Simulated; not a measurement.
All-electron atom: Rn54+ in [Ar] 3d10 4s2 4p2.

Method: scalar-relativistic Kohn-Sham, SCAN, spin-polarised, spherical densities, finite nucleus; open shells are filled with parallel spins first (spin-orbit coupling, left out, can overturn this in heavy ions); meta-GGA in the generalised Kohn-Sham scheme; Fermi nuclear charge, rms radius 5.6915 fm; computed with a radial shooting solver on a logarithmic mesh with Libxc functionals.

Energy parts (eV):
total: -578995.46
kinetic: 671846.57
electron-nucleus: -1344361.12
Hartree: 101723.44
exchange-correlation: -8204.36

Orbitals (lengths in bohr, moments of r in powers of bohr; <r^-3> diverges for s and p1/2):
orbital,occ.,eigenvalue (eV),<r^-3>
1s up,1,-101724.7,-
1s down,1,-101721.9,-
2s up,1,-21018.96,-
2s down,1,-21017.31,-
2p up,3,-18288.01,36010
2p down,3,-18285.38,36000
3s up,1,-7303.393,-
3s down,1,-7301.204,-
3p up,3,-6519.881,8896
3p down,3,-6517.008,8890
3d up,5,-5797.408,1049
3d down,5,-5793.999,1049
4s up,1,-3555.824,-
4s down,1,-3536.721,-
4p up,2,-3259.468,3080

The highest occupied level is 4p up at -3259.5 eV. Summed over all electrons, <r^2> = 0.9976 bohr^2, which gives a Langevin (diamagnetic) susceptibility term of -0.79 x 10^-6 cm^3/mol.

Empty levels of this run are not shown, since the potential may be unsettled where no density lies.

The calculation behind this took 1.8 s of wall time on one thread (processor not recorded).
